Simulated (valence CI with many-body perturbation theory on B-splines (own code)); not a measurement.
**Rf98+: what the settings do**

Computed by configuration interaction combined with many-body perturbation theory (CI+MBPT): four valence electrons over a frozen Dirac-Fock core [He], a basis of 6 s, 6 p, 5 d, 3 f, 1 g functions for each j, with the one-electron correlation potential Σ1 (screened to all orders), the two-electron term Σ2, the three-electron term Σ3, Breit, model QED; selected single and double excitations, second order for the rest, scaled by the run's own slope (own B-spline code, finite nucleus).

No measured spectrum was set against this ion. As an estimate, large intervals hold to a few tenths of a per cent, small ones and those within an open d or f shell to about a per cent.

The reference run has the lowest level (2s^2 2p1/2^2) J=0 and an ionisation energy of 42657.8 eV. Its largest variational space holds 7297 state functions.

Levels are named by their leading jj configuration (3d3/2^4 stands for four electrons in 3d with j = 3/2), which in mixed levels can hold well under half, so a name can repeat and another be missing. Letters in brackets count levels of one name in rising energy.

| Level | Reference (× 10³ cm⁻¹) | Shift (cm⁻¹) |
| --- | --- | --- |
| (2s^2 2p1/2 2p3/2) J=1 | 60232 | +93 |
| (2s^2 2p1/2 2p3/2) J=2 | 60335 | +151 |
| (2s 2p1/2^2 2p3/2) J=2 | 64553 | -768 |
| (2s 2p1/2^2 2p3/2) J=1 | 65730 | -1096 |
| (2s^2 2p3/2^2) J=2 | 121267 | +125 |
| (2s^2 2p3/2^2) J=0 | 122127 | +217 |
| (2s 2p1/2 2p3/2^2) J=2 [a] | 124560 | -317 |
| (2s 2p1/2 2p3/2^2) J=3 | 124899 | -426 |
| (2s 2p1/2 2p3/2^2) J=0 | 125960 | -270 |
| (2s 2p1/2 2p3/2^2) J=2 [b] | 126239 | -761 |
| (2s 2p1/2 2p3/2^2) J=1 [a] | 126240 | -905 |
| (2s 2p1/2 2p3/2^2) J=1 [b] | 126303 | -547 |

The ionisation energy moves by +0.028 eV.

Which of these changes was made?
A. orbitals per symmetry with explicit Σ2 and valence Breit (the others get mean screening factors) 5 → 7
B. screening of Σ1 on → off
C. correlating orbitals by l 3 3 3 2 1 → 2 2 1 1 0; natural orbitals for correlation on → off
D. scale of Σ2 1 → 1.2

D. scale of Σ2 1 → 1.2.

Cost: 5 timed runs behind this took 5.5 to 8.5 s of wall time each (median 8.2 s), on one thread of Intel Xeon Platinum 8259CL (Skylake/Cascade Lake). The hosts were shared, so the times are rough.
